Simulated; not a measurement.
The numbers below are computed, except where a source is named.
Ac2+, 87 electrons, occupied as [Rn] 7s1.

Code: a radial shooting solver on a logarithmic mesh with Libxc functionals. Model: non-relativistic Kohn-Sham, r2SCAN, spin-polarised, spherical densities, point nucleus; open shells are filled with parallel spins first (spin-orbit coupling, left out, can overturn this in heavy ions); meta-GGA in the generalised Kohn-Sham scheme; relativity is left out, which matters for an element this heavy.

Energy parts (Ry):
part                        energy
total                  -47452.1989
kinetic                 47442.3713
electron-nucleus      -112500.5918
Hartree                 18431.2363
exchange-correlation     -825.2146

Orbitals (lengths in bohr, moments of r in powers of bohr; r(max) is where P^2 peaks; r(90%) holds 90 % of the orbital's charge):
orbital  occ.  eigenvalue (Ry)   <1/r>   r(max)  r(90%)
1s up       1        -6898.624   88.43  0.01128  0.0302
1s down     1        -6898.623   88.43  0.01128  0.0302
2s up       1        -1190.380   20.95  0.06109   0.109
2s down     1        -1190.379   20.95  0.06109   0.109
2p up       3        -1149.745   20.98  0.04733  0.0969
2p down     3        -1149.745   20.98  0.04733  0.0969
3s up       1        -297.4856   8.230   0.1654   0.259
3s down     1        -297.4854   8.230   0.1654   0.259
3p up       3        -277.8244   8.183   0.1552   0.251
3p down     3        -277.8240   8.183   0.1552   0.251
3d up       5        -241.1598   8.121   0.1213   0.226
3d down     5        -241.1595   8.121   0.1213   0.226
4s up       1        -74.44617   3.700   0.3624   0.543
4s down     1        -74.44535   3.700   0.3624   0.543
4p up       3        -65.43911   3.616   0.3597   0.550
4p down     3        -65.43823   3.616   0.3597   0.550
4d up       5        -48.72870   3.454   0.3483   0.562
4d down     5        -48.72777   3.454   0.3483   0.562
4f up       7        -25.80217   3.197   0.2994   0.577
4f down     7        -25.80123   3.197   0.2994   0.577
5s up       1        -16.81138   1.675   0.7576    1.13
5s down     1        -16.80941   1.675   0.7576    1.13
5p up       3        -13.42845   1.584   0.7842    1.20
5p down     3        -13.42631   1.585   0.7842    1.20
5d up       5         -7.59623   1.379   0.8537    1.39
5d down     5         -7.59289   1.380   0.8536    1.38
6s up       1         -3.45937  0.7172    1.645    2.53
6s down     1         -3.45373  0.7156    1.647    2.54
6p up       3         -2.51460  0.6389    1.802    2.86
6p down     3         -2.50840  0.6400    1.804    2.84
7s up       1         -1.00464  0.3037    3.827    5.72

The highest occupied level is 7s up at -13.669 eV. The electron density at the nucleus is 5.082e+05 e/bohr^3. Virial ratio -V/T = 2.00021. Spin moment in Bohr magnetons: 1. Summed over all electrons, <r^2> = 74.70 bohr^2, which gives a Langevin (diamagnetic) susceptibility term of -59.2 x 10^-6 cm^3/mol. The density falls to 0.001 e/bohr^3 at r = 4.75 bohr. The spin density at the nucleus is 12.59 e/bohr^3 (1s 0.05, 2s 0.02, 3s 0.02, 4s 0.00, 5s 0.03, 6s 0.42, 7s 12.05).

The calculation behind this took 0.33 s of wall time on one thread (processor not recorded).
